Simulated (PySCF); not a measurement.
Choosing a molecule for a target property.

Each SMILES stands for a single optimised conformer of the isolated species (atoms past krypton carry core potentials, spin–orbit coupling is left out); the electronic structure was computed with PySCF and density fitting.

Dipoles, sizes and rotational constants follow the conformer. The torsions of the flexible species, by atom-mapped SMILES:
- `[SiH3:1][O:2][C:3]1=[CH:4][CH:5]=[CH:6][CH2:7]1`: Si1–O2–C3–C4 180°
- `[CH3:1][C:2](=[O:3])[O:4][CH2:5][C:6]([F:7])([F:8])[F:9]`: C1–C2–O4–C5 174°, C2–O4–C5–C6 -104°, O4–C5–C6–F7 -62°
- `[CH2:1]=[CH:2][CH2:3][C@@H:4]([C:5]#[N:6])[S:7][CH3:8]`: C1–C2–C3–C4 117°, C2–C3–C4–C5 60°, C3–C4–S7–C8 -68°
- `[CH3:1][CH2:2][CH2:3]/[C:4]([CH3:5])=[CH:6]/[CH2:7][F:8]`: C1–C2–C3–C4 177°, C2–C3–C4–C5 63°, C4–C6–C7–F8 132°
- `[SiH3:1][CH2:2][c:3]1[cH:4][cH:5][cH:6][o:7]1`: Si1–C2–C3–C4 107°
- `[CH2:1]=[CH:2][O:3][SiH2:4][C:5]#[C:6][CH3:7]`: C1–C2–O3–Si4 7°, C2–O3–Si4–C5 -65°
- `[CH3:1][C:2]([CH3:3])=[C:4]([CH3:5])[CH2:6][CH2:7][F:8]`: C2–C4–C6–C7 95°, C4–C6–C7–F8 176°

The conformers of `C[C@@H]1[C@H](C)CC[C@@H]1F` and `C#C[Si@H]1CCCO1` aren't listed.

Question: Wanted: smallest rotational constant between 0.8 GHz and 1.13 GHz (PBE0-D3(BJ)/def2-SVP) and HOMO–LUMO gap above 10.5 eV (wB97X-D/def2-SVPD), at PBE0-D3(BJ)/def2-SVP geometries. Which candidate meets both?
A. `CC(=O)OCC(F)(F)F`
B. `[SiH3]OC1=CC=CC1`
C. `c1c(occ1)C[SiH3]`
D. `CCC/C(C)=C/CF`
E. `C=CC[C@@H](C#N)SC`

Answer: A. Computed values:
| species | smallest rotational constant | HOMO–LUMO gap |
| --- | --- | --- |
| CCC/C(C)=C/CF | 0.694 GHz | 10.86 eV |
| C=CC[C@@H](C#N)SC | 0.858 GHz | 10.14 eV |
| CC(=O)OCC(F)(F)F | 0.912 GHz | 12.20 eV |
| [SiH3]OC1=CC=CC1 | 1.094 GHz | 8.99 eV |
| c1c(occ1)C[SiH3] | 1.170 GHz | 9.95 eV |

Question: Wanted: static isotropic polarisability above 88 au (wB97X-D/def2-SVPD) and lowest triplet excitation (Tamm–Dancoff) below 4.6 eV (TDA wB97X-D/def2-SVPD), at PBE0-D3(BJ)/def2-SVP geometries. Which candidate meets both?
A. `CC(=O)OCC(F)(F)F`
B. `CCC/C(C)=C/CF`
C. `C#C[Si@H]1CCCO1`
D. `C[C@@H]1[C@H](C)CC[C@@H]1F`
E. `[OH][Nb]([OH])([OH])=[S]`
F. `[SiH3]OC1=CC=CC1`

Answer: B. Computed values:
```
                   species  static isotropic polarisability  lowest triplet excitation (Tamm–Dancoff)
          CC(=O)OCC(F)(F)F                          58.1 au                                   5.55 eV
  [OH][Nb]([OH])([OH])=[S]                          74.2 au                                   3.67 eV
C[C@@H]1[C@H](C)CC[C@@H]1F                          81.1 au                                   8.35 eV
           C#C[Si@H]1CCCO1                          82.9 au                                   4.95 eV
          [SiH3]OC1=CC=CC1                          87.2 au                                   2.98 eV
             CCC/C(C)=C/CF                          89.2 au                                   4.32 eV
```

Question: Wanted: lowest singlet excitation between 5 eV and 5.9 eV (TDDFT wB97X-D/def2-SVPD) and dipole moment below 3 D (wB97X-D/def2-SVPD), at PBE0-D3(BJ)/def2-SVP geometries. Which candidate meets both?
A. `O([SiH2]C#CC)C=C`
B. `C=CC[C@@H](C#N)SC`
C. `CC(=O)OCC(F)(F)F`
D. `[SiH3]OC1=CC=CC1`

Answer: A. Computed values:
```csv
species,lowest singlet excitation,dipole moment
[SiH3]OC1=CC=CC1,4.75 eV,1.38 D
C=CC[C@@H](C#N)SC,5.41 eV,3.27 D
O([SiH2]C#CC)C=C,5.74 eV,2.25 D
CC(=O)OCC(F)(F)F,6.05 eV,2.45 D
```

Question: Wanted: electronic spatial extent ⟨r²⟩ about the centre of nuclear charge below 1060 bohr² (wB97X-D/def2-SVPD) and vertical ionisation energy below 8.3 eV (ΔSCF wB97X-D/def2-SVPD), at PBE0-D3(BJ)/def2-SVP geometries. Which candidate meets both?
A. `o1c(C[SiH3])ccc1`
B. `CC(=O)OCC(F)(F)F`
C. `[SiH3]OC1=CC=CC1`
D. `C(C)C/C(C)=C/CF`
E. `CC(C)=C(C)CCF`

Answer: A. Computed values:
```csv
species,electronic spatial extent ⟨r²⟩ about the centre of nuclear charge,vertical ionisation energy
o1c(C[SiH3])ccc1,1052 bohr²,8.22 eV
[SiH3]OC1=CC=CC1,1065 bohr²,7.71 eV
CC(=O)OCC(F)(F)F,1262 bohr²,11.03 eV
CC(C)=C(C)CCF,1336 bohr²,8.44 eV
C(C)C/C(C)=C/CF,1643 bohr²,9.09 eV
```

Wall-clock times: TDDFT wB97X-D/def2-SVPD (10 runs, 8 to 21 atoms), 71 s to 11 min each; PBE0-D3(BJ)/def2-SVP geometry optimisation (5 runs, 14 to 21 atoms), 2.3 to 5.9 min each. They ran on one thread of various AMD EPYC, Arm Neoverse and Intel Xeon processors (where recorded). Each time covers all that its run computed. Some hosts were shared with other jobs.
